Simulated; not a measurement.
Reaction (ligand exchange at the Sn–O bond): `CC[O][SnH2][CH3]` + HCl → `[CH3][SnH2][Cl]` + ethanol

Gas-phase electronic energies from the program, PBE0-D4/def2-TZVP geometries. CCSD(T)/CBS adds triple-zeta CCSD(T) − MP2 to the extrapolated MP2 energy (def2 sets, frozen cores). This one scheme is used for every species. DFT in def2-TZVPP. B3LYP here is the variant with VWN-RPA as its local correlation; programs differ in this. def2 core potentials past Kr. For Sn outer-core shells are correlated without core-valence functions, which leaves a few kJ/mol of doubt a bond. One conformer a species, not always the lowest.

`CC[O][SnH2][CH3]`:

Z-matrix (Å, degrees):
```
C
C 1 1.511
H 1 1.092 2 110.3
H 1 1.093 2 110.8 3 120.3
H 1 1.092 2 110.3 3 -119.5
O 2 1.406 1 109.2 3 59.7
H 2 1.102 1 109.4 3 -178.5
H 2 1.102 1 109.4 3 -62.0
Sn 6 1.972 2 119.7 1 180.0
C 9 2.124 6 103.1 2 -179.9
H 9 1.714 6 107.0 2 59.4
H 9 1.714 6 107.0 2 -59.1
H 10 1.090 9 110.7 6 -179.3
H 10 1.090 9 109.2 6 -59.0
H 10 1.090 9 109.3 6 60.4
```

HCl:

```xyz
2

Cl   -0.419    0.321    0.361
H     0.419   -0.321   -0.361
```

`[CH3][SnH2][Cl]`:

Z-matrix (Å, degrees):
```
C
Sn 1 2.127
H 1 1.091 2 110.1
H 1 1.089 2 109.2 3 -120.2
H 1 1.089 2 109.3 3 120.2
Cl 2 2.342 1 105.7 3 179.3
H 2 1.705 1 113.6 3 64.1
H 2 1.705 1 113.7 3 -65.4
```

`CCO`:

```xyz
9

C    -0.386   -0.823   -0.090
C     0.586    0.333    0.001
O    -0.028    1.587   -0.218
H     0.132   -1.777    0.036
H    -0.890   -0.826   -1.059
H    -1.150   -0.757    0.692
H     1.353    0.245   -0.772
H     1.104    0.317    0.971
H    -0.721    1.701    0.438
```

```tsv
level	ΔE (kJ/mol)
PBE-D4	-77.6
B3LYP-D4	-77.3
ωB97X-V	-78.3
ωB97M-V	-80.0
B3LYP	-82.1
HF/def2-TZVPP	-93.4
MP2/def2-TZVPP	-72.5
MP2/def2-QZVPP	-73.7
```

What does CCSD(T)/CBS give? (Best estimate.)

The program gave: -73.6 kJ/mol. The listed levels differ from it by -4.0, -3.7, -4.7, -6.4, -8.5, -19.8, 1.1, -0.1 kJ/mol.

Largest T1 diagnostic among the species: 0.012.

From PBE to PBE0 (25 % exact exchange), in def2-TZVPP and without D4, ΔE moves by −5.7 kJ/mol. In def2-TZVPP, CCSD(T) changes the Hartree–Fock value by +22.3 kJ/mol (the triples alone add +3.1 kJ/mol) and MP2 changes it by +20.9 kJ/mol.

CCSD(T)/CBS has its own doubt, a few kJ/mol and more with outer-core shells, so smaller differences from it don't rank the levels.

Wall-clock times of runs on species here (2 to 15 atoms): CCSD(T)/def2-QZVPP single point, 0.95 s on 2 threads; PBE0-D4/def2-TZVPP single point (4 runs), 0.2 to 16 s each on 2 threads, plus one NVIDIA H100 GPU for one of the runs; B97M-V/def2-TZVPP single point (3 runs), 0.7 to 5.5 s each on 2 threads; wB97M-V/def2-TZVPP single point (4 runs), 0.8 to 21 s each on 2 threads, plus one NVIDIA H100 GPU for one of the runs; PBE0-D4/def2-TZVP relaxation (4 runs), 0.65 to 60 s each on 2 threads, plus one NVIDIA H100 GPU for one of the runs; PBE0-D4/def2-TZVP vibrational analysis (3 runs), 1.5 to 74 s each on 2 threads. The processor was AMD EPYC 7R13 (where recorded). Some hosts and some GPUs were shared, so the times are rough. The program was a development build.
